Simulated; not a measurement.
Ge, configuration [Ar] 3d10 4s2 4p2 (the NIST ground configuration). All-electron calculation, Dirac Kohn-Sham, PBE, spin-unpolarised, spherical densities, point nucleus; open shells are shared between the two j in proportion to 2j + 1. Program: a radial shooting solver on a logarithmic mesh with Libxc functionals.

Unscreened Slater integrals over Kohn-Sham orbitals (hartree). Large and small components are both included.

\begin{tabular}{lr}
integral & value \\ \hline
F0(4p3/2,4p3/2) & 0.31203 \\
F2(4p3/2,4p3/2) & 0.15703 \\
F0(4p3/2,4p1/2) & 0.31519 \\
G2(4p3/2,4p1/2) & 0.15858 \\
F0(4p3/2,4s1/2) & 0.35654 \\
G1(4p3/2,4s1/2) & 0.21916 \\
F0(4p3/2,3d5/2) & 0.41712 \\
F2(4p3/2,3d5/2) & 0.071804 \\
G1(4p3/2,3d5/2) & 0.025916 \\
G3(4p3/2,3d5/2) & 0.021955 \\
F0(4p1/2,4p1/2) & 0.31846 \\
F0(4p1/2,4s1/2) & 0.36134 \\
G1(4p1/2,4s1/2) & 0.22537 \\
F0(4p1/2,3d5/2) & 0.42512 \\
G3(4p1/2,3d5/2) & 0.023216 \\
F0(4s1/2,4s1/2) & 0.42723 \\
F0(4s1/2,3d5/2) & 0.54910 \\
G2(4s1/2,3d5/2) & 0.051509 \\
F0(3d5/2,3d5/2) & 1.2565 \\
F2(3d5/2,3d5/2) & 0.58428 \\
F4(3d5/2,3d5/2) & 0.36412 \\
\end{tabular}

The calculation behind this needed 0.12 s (wall time) on one thread (processor not recorded).
